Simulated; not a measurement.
Results at the PBE0-D4/def2-TZVP geometry: LUMO energy (PBE/def2-TZVPP) -0.28 eV; HOMO–LUMO gap (ωB97M-V/def2-TZVPP) 12.28 eV; HOMO energy (ωB97M-V/def2-TZVPP) -10.22 eV.

Each molecule was computed in one conformer, which needn't be the lowest.

(1) Which molecule gave them?
A. `F[SiH]1C[SiH2]O1`
B. `NC([SiH3])[SiH2]O`
C. `N[SiH2]OC[SiH3]`
D. `FCC=[Se]`

Answers

(1) C. The others give `F[SiH]1C[SiH2]O1`: -1.11, 12.06, -10.64; `FCC=[Se]`: -3.45, 8.08, -8.58; `NC([SiH3])[SiH2]O`: -0.86, 10.57, -8.98.

Wall-clock time of a run on species here: PBE0-D4/def2-TZVP vibrational analysis, 1.8 min. It ran on 2 threads of Arm Neoverse V1. Shared host; development build.
